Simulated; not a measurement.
Total energies of Mo(SeMe2)(CO)5 (C₇H₆MoO₅Se) from the program at PBE0-D4/def2-TZVP, gas phase (1 Eh = 27.2114 eV = 2625.5 kJ/mol). The reference geometry is relaxed at r2SCAN-D4/def2-SVP.

```xyz
20

Mo   -1.170    0.515   -0.193
Se    1.426    0.552    0.442
C     2.316   -0.382   -1.025
C     1.642   -0.871    1.763
H     1.814   -1.340   -1.216
H     3.373   -0.535   -0.769
H     2.236    0.263   -1.910
H     1.185   -1.798    1.392
H     2.712   -1.014    1.969
H     1.128   -0.541    2.676
C    -3.099    0.507   -0.665
O    -4.222    0.499   -0.942
C    -1.264    2.536    0.133
O    -1.343    3.670    0.312
C    -1.046   -1.494   -0.507
O    -0.960   -2.633   -0.679
C    -1.651    0.182    1.765
O    -1.933   -0.011    2.866
C    -0.699    0.854   -2.152
O    -0.444    1.041   -3.261
```

| state | geometry | energy (Eh) |
| --- | --- | --- |
| charge 0 singlet | reference | -3115.66683 |
| charge 1 doublet | reference | -3115.37816 |
| charge 1 doublet | relaxed at r2SCAN-D4/def2-SVP | -3115.38898 |
| charge 0 triplet | relaxed at r2SCAN-D4/def2-SVP | -3115.58063 |
| free Mo atom (septet) | – | -68.10433 |
| free Se atom (triplet) | – | -2401.20505 |
| free C atom (triplet) | – | -37.80537 |
| free H atom (doublet) | – | -0.50104 |
| free O atom (triplet) | – | -75.01860 |

In the def2 sets Mo takes a core potential; there is no spin–orbit coupling. Single mean-field runs in def2-TZVP are fitted with def2-universal-jkfit.

(1) Work out the vertical ionisation energy to the doublet.

(2) How much does the charge 1 doublet relax, and what is the adiabatic ionisation energy?

(3) Which of the charge 0 states is lowest, and how far above it are the others?

(4) What is the binding energy per atom against free atoms?

(1) E(charge 1 doublet) − E(charge 0 singlet) = -3115.37816 − (-3115.66683) = 0.28867 Eh = 7.86 eV. For comparison, −ε of the highest occupied level is 6.44 eV at this level, 1.42 eV less.

(2) Relaxation: -3115.37816 − (-3115.38898) = 0.01082 Eh = 0.29 eV. Adiabatic ionisation energy: 0.27785 Eh = 7.56 eV, without zero-point energy. 

(3) The singlet. triplet: -3115.58063 − (-3115.66683) = 0.08620 Eh = 226.3 kJ/mol. A quintet, which d6 allows, wasn't run and may lie lower. The triplet differs in its bonds from the reference.

(4) Atoms: 1 × (-68.10433) + 1 × (-2401.20505) + 7 × (-37.80537) + 6 × (-0.50104) + 5 × (-75.01860) = -3112.04621 Eh. Binding: -3112.04621 − (-3115.66683) = 3.62062 Eh = 98.52 eV, or 4.93 eV for each of 20 atoms (no zero-point energy, no counterpoise term).

Run times: 4 timed runs behind this (PBE0-D4/def2-TZVP single point; inputs of 20 atoms) took 8 to 23 s of wall time each, on one NVIDIA H100 GPU, with 2 threads of AMD EPYC 7R13. Launch command: `dft run in.yaml --threads 2 --pin off --events-out ev --progress --plain --max-ram 22528MiB --backend cuda --devices 0, --max-vram 18GiB`. The hosts and some GPUs were shared, and the program was a development build.
